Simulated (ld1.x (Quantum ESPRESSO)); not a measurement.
## Plane-wave convergence, TM potential for gallium (Ga)

Ga, norm-conserving Troullier–Martins (Kleinman–Bylander form), made with ld1.x (Quantum ESPRESSO) 7.5 (PBE, scalar-relativistic). Core [Ar] 3d10, reference 4s1 4p0 (charge +2). Waves: 4p (bound, empty): rc 2.20 bohr; 4s (bound): rc 1.94 bohr. Local part: the s channel. Core correction: Bessel-smoothed model core inside 0.65 bohr.

The pseudo-atom Hamiltonian at the reference potential is diagonalised in spherical Bessel functions j_l(qr) that vanish at 20 bohr, with q² up to the cutoff. All-electron valence levels (Ry): 4p -1.3038, 4s -1.9161.

How do the lowest levels (Ry) of each channel move with the cutoff, and are there ghosts?

```tsv
cutoff (Ry)	p #1	s #1	d #1	d #2	f #1	Σ f·Δε (mRy)
8	-1.2928	-1.8783	-0.6547	-0.3026	-0.2848	37.7
10	-1.2962	-1.8992	-0.6547	-0.3026	-0.2848	16.9
15	-1.3028	-1.9100	-0.6553	-0.3028	-0.2848	6.1
18	-1.3034	-1.9102	-0.6563	-0.3031	-0.2848	5.9
25	-1.3036	-1.9125	-0.6572	-0.3034	-0.2848	3.5
30	-1.3037	-1.9146	-0.6574	-0.3035	-0.2849	1.5
40	-1.3038	-1.9158	-0.6574	-0.3035	-0.2849	0.2
45	-1.3038	-1.9158	-0.6574	-0.3035	-0.2849	0.2
400	-1.3038	-1.9161	-0.6575	-0.3036	-0.2849	0.0
```

Result: no extra level below or beside the all-electron valence levels (p, s, d, f tested); 10 mRy is reached at 12 Ry and 1 mRy at 35 Ry.

Time and hardware: the run behind this took 0.91 s of wall time on one thread (processor not recorded).
